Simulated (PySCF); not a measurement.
C8H9F.
Numbering: `[CH2:1]=[CH:2]/[CH:3]=[CH:4]/[CH:5]=[CH:6]/[CH:7]=[CH:8]/[F:9]` (hydrogens: H10, H11 on C1; H12 on C2; H13 on C3; H14 on C4; H15 on C5; H16 on C6; H17 on C7; H18 on C8)

Method: PySCF, PBE0-D3(BJ)/def2-SVP geometry optimisation, gas phase.

Q: Give the optimised bond lengths and angles.

A: 
| bond | length (Å) | order |
| --- | --- | --- |
| C1=C2 | 1.343 | double |
| C2–C3 | 1.445 | single |
| C3=C4 | 1.355 | double |
| C4–C5 | 1.438 | single |
| C5=C6 | 1.355 | double |
| C6–C7 | 1.441 | single |
| C7=C8 | 1.339 | double |
| C8–F9 | 1.326 | single |
| C1–H10 | 1.094 | single |
| C1–H11 | 1.092 | single |
| C2–H12 | 1.097 | single |
| C3–H13 | 1.097 | single |
| C4–H14 | 1.097 | single |
| C5–H15 | 1.097 | single |
| C6–H16 | 1.097 | single |
| C7–H17 | 1.095 | single |
| C8–H18 | 1.095 | single |

Orders are formal, as drawn. A selection of angles:
| angle | degrees |
| --- | --- |
| C1–C2–C3 | 124.6 |
| C2–C3–C4 | 124.2 |
| C3–C4–C5 | 124.5 |
| C4–C5–C6 | 124.3 |
| C5–C6–C7 | 124.3 |
| C6–C7–C8 | 123.0 |
| C7–C8–F9 | 122.1 |

Torsions: C1–C2–C3–C4 180° (antiperiplanar); C2–C3–C4–C5 180° (antiperiplanar); C3–C4–C5–C6 180° (antiperiplanar); C4–C5–C6–C7 180° (antiperiplanar); C5–C6–C7–C8 180° (antiperiplanar); C6–C7–C8–F9 180° (antiperiplanar).

Of the pairs four or more bonds apart, H12···H14 is among the closest relative to their van der Waals radii: 2.46 Å, 102 % of the sum of Bondi's values. The 9 heavy atoms lie in one plane (0.003 Å rms). The C–C distances run from 1.339 Å (C7=C8, drawn double) to 1.445 Å (C2–C3, drawn single), a spread of 0.106 Å.

Point group: Cs (tolerance 0.08 Å). Stationary, but not proved a minimum. One conformer, not necessarily the lowest.

Time: 88 s of wall time; peak memory 0.87 GiB. Hardware: an Arm Neoverse V1 with one thread, shared host. That covers the optimisation of the geometry.
